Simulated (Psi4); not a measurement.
C4H14BN, singlet, geometry from GFN2-xTB; Psi4 with R2SCAN/3-21G.

Input for Psi4:
```
memory 2 GB

molecule mol {
0 1
B     0.220791    0.991068    0.851288
H     0.168590    0.585891    1.974532
H     1.266250    1.516223    0.606749
C    -1.041691    1.941774    0.484779
H    -0.999730    2.825270    1.119385
H    -2.014105    1.484096    0.669252
H    -1.041836    2.308152   -0.542282
C     0.317762   -0.047175   -1.505912
N     0.217265   -0.391085   -0.091649
C    -0.999399   -1.163546    0.135388
C     1.372349   -1.200552    0.284739
H     0.374971   -0.947364   -2.126139
H     1.206741    0.558139   -1.666716
H    -0.550992    0.534394   -1.802275
H    -1.090149   -1.388612    1.195414
H    -0.983218   -2.098510   -0.433713
H    -1.864151   -0.578586   -0.165961
H     1.416959   -2.121186   -0.305654
H     2.282524   -0.626859    0.127852
H     1.309206   -1.451804    1.340694
}

set {
  basis 3-21g
  reference rks
}

energy('r2scan')
print_variables()
```

What the program printed (banner, timings and long lists left out):

```
   => Loading Basis Set <=

    Name: 3-21G
    Role: ORBITAL
    Keyword: BASIS

         ---------------------------------------------------------
                                   SCF
               by Justin Turney, Rob Parrish, Andy Simmonett
                          and Daniel G. A. Smith
                              RKS Reference
         ---------------------------------------------------------

  ==> Geometry <==

    Molecular point group: c1
    Full point group: C1

    Geometry (in Angstrom), charge = 0, multiplicity = 1:

       Center              X                  Y                   Z               Mass
    ------------   -----------------  -----------------  -----------------  -----------------
         B            0.212315697712     0.986424815994     0.841328183129    11.009305360000
         H            0.160114697712     0.581247815994     1.964572183129     1.007825032230
         H            1.257774697712     1.511579815994     0.596789183129     1.007825032230
         C           -1.050166302288     1.937130815994     0.474819183129    12.000000000000
         H           -1.008205302288     2.820626815994     1.109425183129     1.007825032230
         H           -2.022580302288     1.479452815994     0.659292183129     1.007825032230
         H           -1.050311302288     2.303508815994    -0.552241816871     1.007825032230
         C            0.309286697712    -0.051818184006    -1.515871816871    12.000000000000
         N            0.208789697712    -0.395728184006    -0.101608816871    14.003074004430
         C           -1.007874302288    -1.168189184006     0.125428183129    12.000000000000
         C            1.363873697712    -1.205195184006     0.274779183129    12.000000000000
         H            0.366495697712    -0.952007184006    -2.136098816871     1.007825032230
         H            1.198265697712     0.553495815994    -1.676675816871     1.007825032230
         H           -0.559467302288     0.529750815994    -1.812234816871     1.007825032230
         H           -1.098624302288    -1.393255184006     1.185454183129     1.007825032230
         H           -0.991693302288    -2.103153184006    -0.443672816871     1.007825032230
         H           -1.872626302288    -0.583229184006    -0.175920816871     1.007825032230
         H            1.408483697712    -2.125829184006    -0.315613816871     1.007825032230
         H            2.274048697712    -0.631502184006     0.117892183129     1.007825032230
         H            1.300730697712    -1.456447184006     1.330734183129     1.007825032230

  Running in c1 symmetry.

  Rotational constants: A =      0.15324  B =      0.08290  C =      0.08188 [cm^-1]
  Rotational constants: A =   4594.11769  B =   2485.35180  C =   2454.75072 [MHz]
  Nuclear repulsion =  268.737659626914080

  Charge       = 0
  Multiplicity = 1
  Electrons    = 50
  Nalpha       = 25
  Nbeta        = 25

  ==> Algorithm <==

  SCF Algorithm Type is DF.
  DIIS enabled.
  MOM disabled.
  Fractional occupation disabled.
  Guess Type is SAD.
  Energy threshold   = 1.00e-06
  Density threshold  = 1.00e-06
  Integral threshold = 1.00e-12

  ==> Primary Basis <==

  Basis Set: 3-21G
    Blend: 3-21G
    Number of shells: 58
    Number of basis functions: 82
    Number of Cartesian functions: 82
    Spherical Harmonics?: false
    Max angular momentum: 1

  ==> DFT Potential <==

   => LibXC <=

    Version 7.1.2
    S. Lehtola, C. Steigemann, M. J. T. Oliveira, and M. A. L. Marques,  SoftwareX 7, 1–5 (2018) (10.1016/j.softx.2017.11.002)

   => Composite Functional: R2SCAN <=

    r2SCAN Meta-GGA XC Functional  (0.1021/acs.jpclett.0c02405)
    J. W. Furness, A. D. Kaplan, J. Ning, J. P. Perdew, J. Sun  J. Phys. Chem. Lett.  11, 8208–8215, 2020

    Deriv               =              1
    GGA                 =           TRUE
    Meta                =           TRUE

    Exchange Hybrid     =          FALSE
    MP2 Hybrid          =          FALSE
[...]
  Using in-core AOs.

  ==> MemDFJK: Density-Fitted J/K Matrices <==

    J tasked:                   Yes
    K tasked:                    No
    wK tasked:                   No
    Algorithm:                 Core
    Schwarz Cutoff:           1E-12
    Mask sparsity (%):       1.9929
    Fitting Condition:        1E-10

   => Auxiliary Basis Set <=

  Basis Set: (3-21G AUX)
    Blend: DEF2-UNIVERSAL-JKFIT
    Number of shells: 234
    Number of basis functions: 818
    Number of Cartesian functions: 818
    Spherical Harmonics?: false
    Max angular momentum: 4

  Minimum eigenvalue in the overlap matrix is 9.8055407802E-03.
  Reciprocal condition number of the overlap matrix is 1.8979455835E-03.
    Using symmetric orthogonalization.

  ==> Pre-Iterations <==

  SCF Guess: Superposition of Atomic Densities via on-the-fly atomic UHF (no occupation information).

   -------------------------
    Irrep   Nso     Nmo
   -------------------------
     A         82      82
   -------------------------
    Total      82      82
   -------------------------

  ==> Iterations <==

                           Total Energy        Delta E     RMS |[F,P]|

   @DF-RKS iter SAD:  -238.21500878959981   -2.38215e+02   0.00000e+00
   @DF-RKS iter   1:  -238.58667424783351   -3.71665e-01   1.06441e-02 DIIS/ADIIS
   @DF-RKS iter   2:  -238.44019170215614    1.46483e-01   1.18536e-02 DIIS/ADIIS
   @DF-RKS iter   3:  -238.99575008132203   -5.55558e-01   8.81101e-04 DIIS/ADIIS
   @DF-RKS iter   4:  -238.99755353540263   -1.80345e-03   6.66252e-04 DIIS/ADIIS
   @DF-RKS iter   5:  -238.99877393549966   -1.22040e-03   8.19648e-05 DIIS
   @DF-RKS iter   6:  -238.99879505522534   -2.11197e-05   3.15553e-05 DIIS
   @DF-RKS iter   7:  -238.99879885725727   -3.80203e-06   7.47620e-06 DIIS
   @DF-RKS iter   8:  -238.99879904146769   -1.84210e-07   2.44384e-06 DIIS
   @DF-RKS iter   9:  -238.99879906242569   -2.09580e-08   4.53512e-07 DIIS
  Energy and wave function converged.

  ==> Post-Iterations <==

   Electrons on quadrature grid:
      Ntotal   =   49.9999612433 ; deviation = -3.876e-05

    Orbital Energies [Eh]
    ---------------------

    Doubly Occupied:

[...]
      25A     -0.220004

    Virtual:

[...]
    Final Occupation by Irrep:
              A
    DOCC [    25 ]
    NA   [    25 ]
    NB   [    25 ]

  @DF-RKS Final Energy:  -238.99879906242569

   => Energetics <=

    Nuclear Repulsion Energy =            268.7376596269140805
    One-Electron Energy =                -852.0283126011019021
    Two-Electron Energy =                 381.9939525774399272
    DFT Exchange-Correlation Energy =     -37.7020986656777382
    Empirical Dispersion Energy =           0.0000000000000000
    VV10 Nonlocal Energy =                  0.0000000000000000
    Total Energy =                       -238.9987990624256895

Computation Completed

Properties will be evaluated at   0.000000,   0.000000,   0.000000 [a0]

Properties computed using the SCF density matrix

 Multipole Moments:

 ------------------------------------------------------------------------------------
     Multipole            Electronic (a.u.)      Nuclear  (a.u.)        Total (a.u.)
 ------------------------------------------------------------------------------------

 L = 1.  Multiply by 2.5417464519 to convert [e a0] to [Debye]
 Dipole X            :          0.8191005           -0.8008076            0.0182929
 Dipole Y            :         -1.1997927           -0.4387268           -1.6385195
 Dipole Z            :         -0.1587320           -0.9410682           -1.0998002
 Magnitude           :                                                    1.9734845

 ------------------------------------------------------------------------------------

  Variable Map:
  ----------------------------------------------------------------------------
[...]
  Array Variable Map:
  ----------------------------------------------------------------------------
[...]
[...]
```
